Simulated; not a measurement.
Reactions of CH7NSi2, SMILES `N=C([SiH3])[SiH3]`.

Isolated molecules relaxed with PBE0-D4/def2-TZVP; ΔE leaves out vibrations. CCSD(T)/CBS is the MP2 limit (def2-TZVPP, def2-QZVPP) plus CCSD(T) − MP2 in def2-TZVPP, frozen cores. This one scheme is used for every species. DFT in def2-TZVPP. def2 core potentials past Kr. For In outer-core shells are correlated without core-valence functions, which leaves a few kJ/mol of doubt a bond. Each species was taken in one conformer, which may not be the lowest.

```
                                                                            reaction  MP2/CBS(def2) (kJ/mol)  r2SCAN-D4 (kJ/mol)
                                   `N=C([SiH3])[SiH3]` + H₂S → `N=C([SiH3])S` + SiH₄                      -3                 -10
           `N=C([SiH3])[SiH3]` + `N[SiH](Cl)Cl` → `[SiH3]N[SiH](Cl)Cl` + `N=C[SiH3]`                     -66                 -60
             `N=C([SiH3])[SiH3]` + `NC([SiH3])S` → `NC([SiH3])S[SiH3]` + `N=C[SiH3]`                     -73                 -73
                                   `N=C([SiH3])[SiH3]` + CH₄ → `CC(=N)[SiH3]` + SiH₄                      13                  11
             `N=C([SiH3])[SiH3]` + `CC(F)[SiH3]` → `CC(F)[SiH2][SiH3]` + `N=C[SiH3]`                      -7                 -17
                               `N=C([SiH3])[SiH3]` + `BS` → `BS[SiH3]` + `N=C[SiH3]`                     -63                 -57
`N=C([SiH3])[SiH3]` + `[CH3][In]([OH])[F]` → `[CH3][In]([F])[O][SiH3]` + `N=C[SiH3]`                    -119                -112
                               `N=C([SiH3])[SiH3]` + `SS` → `[SiH3]SS` + `N=C[SiH3]`                     -72                 -67
```

Give the CCSD(T)/CBS values in the same order. (Best estimate.)

The program gave: 2, -65, -69, 12, -13, -59, -117, -67 kJ/mol.

Largest T1 diagnostic: 0.016, for `[CH3][In]([OH])[F]`.

Wall times of runs on species here (3 to 14 atoms): PBE0-D4/def2-TZVPP single point (19 runs), 0.25 to 9.5 s each on 2 to 4 threads, plus one NVIDIA H100 GPU for one of the runs; PBE0-D4/def2-TZVP vibrational analysis (16 runs), 1.7 s to 3.5 min each on 2 to 4 threads, plus one NVIDIA H100 GPU for one of the runs. They ran on various AMD EPYC and Arm Neoverse processors (where recorded). Some hosts and some GPUs were shared, and the program was a development build.
